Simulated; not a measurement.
The numbers below are computed, except where a source is named.
No XXXVIII, configuration [Kr] 4d10 4f14 5s2 5p3.

Level of theory: non-relativistic Kohn-Sham, TPSS, spin-polarised, spherical densities, point nucleus; open shells are filled with parallel spins first (spin-orbit coupling, left out, can overturn this in heavy ions); meta-GGA in the generalised Kohn-Sham scheme; relativity is left out, which matters for an element this heavy (a radial shooting solver on a logarithmic mesh with Libxc functionals).

Energy parts (eV):
part                       energy
total                  -874440.94
kinetic                 874329.47
electron-nucleus      -1991829.02
Hartree                 255714.01
exchange-correlation    -12655.39

Orbitals (lengths in bohr, moments of r in powers of bohr):
orbital  occ.  eigenvalue (eV)       <r^4>      <r>
1s up       1        -125759.4   2.159e-07  0.01481
1s down     1        -125758.2   2.159e-07  0.01481
2s up       1        -23273.54  0.00003318  0.06173
2s down     1        -23273.08  0.00003318  0.06173
2p up       3        -22630.07  0.00002045  0.05200
2p down     3        -22629.13  0.00002045  0.05200
3s up       1        -6942.027    0.001025   0.1522
3s down     1        -6941.413    0.001024   0.1522
3p up       3        -6621.853   0.0008787   0.1439
3p down     3        -6620.999   0.0008786   0.1439
3d up       5        -6027.120   0.0005470   0.1242
3d down     5        -6026.248   0.0005470   0.1242
4s up       1        -2675.832     0.01743   0.3154
4s down     1        -2674.597     0.01736   0.3152
4p up       3        -2521.719     0.01738   0.3127
4p down     3        -2520.302     0.01730   0.3125
4d up       5        -2234.629     0.01667   0.3041
4d down     5        -2233.081     0.01658   0.3039
4f up       7        -1835.993     0.01370   0.2819
4f down     7        -1834.462     0.01359   0.2816
5s up       1        -1369.953      0.1833   0.5772
5s down     1        -1358.985      0.1837   0.5770
5p up       3        -1299.378      0.1956   0.5845
5p down     0        -1288.611      0.1962   0.5845

The highest occupied level is 5p up at -1299.4 eV. Spin moment in Bohr magnetons: 3. The density falls to 0.001 e/bohr^3 at r = 1.30 bohr. Virial ratio -V/T = 2.00013. The spin density at the nucleus is -2.933 e/bohr^3 (1s -1.616, 2s 0.832, 3s 1.477, 4s 0.621, 5s -4.247). Summed over all electrons, <r^2> = 5.505 bohr^2, which gives a Langevin (diamagnetic) susceptibility term of -4.36 x 10^-6 cm^3/mol. The electron density at the nucleus is 7.692e+05 e/bohr^3.

Timing: the run behind this took 0.26 s on one thread (processor not recorded).
